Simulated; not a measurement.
Input for the program:
Input:
```yaml
crystal:
  periodic: [false, false, false]
  atoms:
    - {symbol: N, position_ang: [0.00000000, 0.00000000, -0.82405992]}
    - {symbol: O, position_ang: [0.00000000, 0.00000000, 0.49092931]}
basis:
  gaussian:
    orbitals: def2-SVP
hamiltonian:
  xc: hf
total_charge: 1
```

Question: Predict the number of basis functions from HF/def2-SVP.

Answer: 28

Question: What total energy does HF/def2-SVP give?

Answer: -128.6228 Eh
